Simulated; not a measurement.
Ag(PMe2H)H (C2H8AgP). Total charge 0; singlet. Geometry PBE0-D4/def2-SVP.

```xyz
12

Ag    0.742    0.071   -2.488
P     0.515    0.034   -0.078
C    -0.435    1.414    0.668
C    -0.251   -1.470    0.640
H     1.717    0.103    0.675
H     0.046    2.367    0.405
H    -0.501    1.328    1.763
H    -1.449    1.419    0.241
H    -1.257   -1.595    0.211
H     0.347   -2.348    0.358
H    -0.326   -1.414    1.735
H     0.853    0.092   -4.131
```

In the def2 sets Ag takes a core potential; there is no spin–orbit coupling.

(1) Estimate the orbital energies around the gap (eV) with PBE-D4/def2-TZVP, r2SCAN-D4/def2-TZVPD, r2SCANh-D4/def2-TZVP, PBE0-D4/def2-SVP, PBE0-D4/def2-TZVPD.

Answers

(1) 
```json
{"orbital": "HOMO−13", "PBE-D4/def2-TZVP": "-14.78", "r2SCAN-D4/def2-TZVPD": "-15.40", "r2SCANh-D4/def2-TZVP": "-16.10", "PBE0-D4/def2-SVP": "-16.75", "PBE0-D4/def2-TZVPD": "-16.76"}
{"orbital": "HOMO−12", "PBE-D4/def2-TZVP": "-11.58", "r2SCAN-D4/def2-TZVPD": "-12.03", "r2SCANh-D4/def2-TZVP": "-12.62", "PBE0-D4/def2-SVP": "-13.26", "PBE0-D4/def2-TZVPD": "-13.22"}
{"orbital": "HOMO−11", "PBE-D4/def2-TZVP": "-11.28", "r2SCAN-D4/def2-TZVPD": "-11.72", "r2SCANh-D4/def2-TZVP": "-12.30", "PBE0-D4/def2-SVP": "-12.94", "PBE0-D4/def2-TZVPD": "-12.91"}
{"orbital": "HOMO−10", "PBE-D4/def2-TZVP": "-10.74", "r2SCAN-D4/def2-TZVPD": "-11.16", "r2SCANh-D4/def2-TZVP": "-11.72", "PBE0-D4/def2-SVP": "-12.35", "PBE0-D4/def2-TZVPD": "-12.31"}
{"orbital": "HOMO−9", "PBE-D4/def2-TZVP": "-10.55", "r2SCAN-D4/def2-TZVPD": "-10.96", "r2SCANh-D4/def2-TZVP": "-11.53", "PBE0-D4/def2-SVP": "-12.14", "PBE0-D4/def2-TZVPD": "-12.13"}
{"orbital": "HOMO−8", "PBE-D4/def2-TZVP": "-9.36", "r2SCAN-D4/def2-TZVPD": "-9.72", "r2SCANh-D4/def2-TZVP": "-10.23", "PBE0-D4/def2-SVP": "-10.81", "PBE0-D4/def2-TZVPD": "-10.78"}
{"orbital": "HOMO−7", "PBE-D4/def2-TZVP": "-9.24", "r2SCAN-D4/def2-TZVPD": "-9.57", "r2SCANh-D4/def2-TZVP": "-10.08", "PBE0-D4/def2-SVP": "-10.70", "PBE0-D4/def2-TZVPD": "-10.68"}
{"orbital": "HOMO−6", "PBE-D4/def2-TZVP": "-9.14", "r2SCAN-D4/def2-TZVPD": "-9.45", "r2SCANh-D4/def2-TZVP": "-10.01", "PBE0-D4/def2-SVP": "-10.68", "PBE0-D4/def2-TZVPD": "-10.63"}
{"orbital": "HOMO−5", "PBE-D4/def2-TZVP": "-7.23", "r2SCAN-D4/def2-TZVPD": "-7.47", "r2SCANh-D4/def2-TZVP": "-8.10", "PBE0-D4/def2-SVP": "-8.91", "PBE0-D4/def2-TZVPD": "-8.92"}
{"orbital": "HOMO−4", "PBE-D4/def2-TZVP": "-7.22", "r2SCAN-D4/def2-TZVPD": "-7.46", "r2SCANh-D4/def2-TZVP": "-8.10", "PBE0-D4/def2-SVP": "-8.90", "PBE0-D4/def2-TZVPD": "-8.92"}
{"orbital": "HOMO−3", "PBE-D4/def2-TZVP": "-6.93", "r2SCAN-D4/def2-TZVPD": "-7.21", "r2SCANh-D4/def2-TZVP": "-7.88", "PBE0-D4/def2-SVP": "-8.71", "PBE0-D4/def2-TZVPD": "-8.74"}
{"orbital": "HOMO−2", "PBE-D4/def2-TZVP": "-6.93", "r2SCAN-D4/def2-TZVPD": "-7.21", "r2SCANh-D4/def2-TZVP": "-7.88", "PBE0-D4/def2-SVP": "-8.71", "PBE0-D4/def2-TZVPD": "-8.74"}
{"orbital": "HOMO−1", "PBE-D4/def2-TZVP": "-6.50", "r2SCAN-D4/def2-TZVPD": "-6.71", "r2SCANh-D4/def2-TZVP": "-7.16", "PBE0-D4/def2-SVP": "-7.73", "PBE0-D4/def2-TZVPD": "-7.70"}
{"orbital": "HOMO", "PBE-D4/def2-TZVP": "-4.97", "r2SCAN-D4/def2-TZVPD": "-5.14", "r2SCANh-D4/def2-TZVP": "-5.49", "PBE0-D4/def2-SVP": "-5.82", "PBE0-D4/def2-TZVPD": "-5.91"}
{"orbital": "LUMO", "PBE-D4/def2-TZVP": "-1.20", "r2SCAN-D4/def2-TZVPD": "-0.98", "r2SCANh-D4/def2-TZVP": "-0.65", "PBE0-D4/def2-SVP": "-0.29", "PBE0-D4/def2-TZVPD": "-0.62"}
{"orbital": "LUMO+1", "PBE-D4/def2-TZVP": "-1.15", "r2SCAN-D4/def2-TZVPD": "-0.92", "r2SCANh-D4/def2-TZVP": "-0.60", "PBE0-D4/def2-SVP": "-0.27", "PBE0-D4/def2-TZVPD": "-0.52"}
{"orbital": "LUMO+2", "PBE-D4/def2-TZVP": "-0.31", "r2SCAN-D4/def2-TZVPD": "0.06", "r2SCANh-D4/def2-TZVP": "0.40", "PBE0-D4/def2-SVP": "0.51", "PBE0-D4/def2-TZVPD": "0.18"}
{"orbital": "LUMO+3", "PBE-D4/def2-TZVP": "0.39", "r2SCAN-D4/def2-TZVPD": "0.65", "r2SCANh-D4/def2-TZVP": "1.17", "PBE0-D4/def2-SVP": "1.42", "PBE0-D4/def2-TZVPD": "0.57"}
{"orbital": "LUMO+4", "PBE-D4/def2-TZVP": "0.62", "r2SCAN-D4/def2-TZVPD": "0.76", "r2SCANh-D4/def2-TZVP": "1.48", "PBE0-D4/def2-SVP": "1.95", "PBE0-D4/def2-TZVPD": "0.87"}
{"orbital": "LUMO+5", "PBE-D4/def2-TZVP": "0.75", "r2SCAN-D4/def2-TZVPD": "1.03", "r2SCANh-D4/def2-TZVP": "1.60", "PBE0-D4/def2-SVP": "1.98", "PBE0-D4/def2-TZVPD": "1.06"}
```

Wall time of the runs with 12 atoms in the input: PBE0-D4/def2-SVP single point, 4 s; PBE-D4/def2-TZVP single point, 6 s; PBE0-D4/def2-TZVPD single point, 8 s; r2SCAN-D4/def2-TZVPD single point, 10 s; r2SCANh-D4/def2-TZVP single point, 10 s. They ran on 4 threads of Intel Xeon at 2.5 GHz. Launch command: `dft run in.yaml --threads 4 --pin off --events-out ev --progress --plain --max-ram 3916MiB`. Each time covers all that its run computed. The hosts were shared, and the program was a development build.
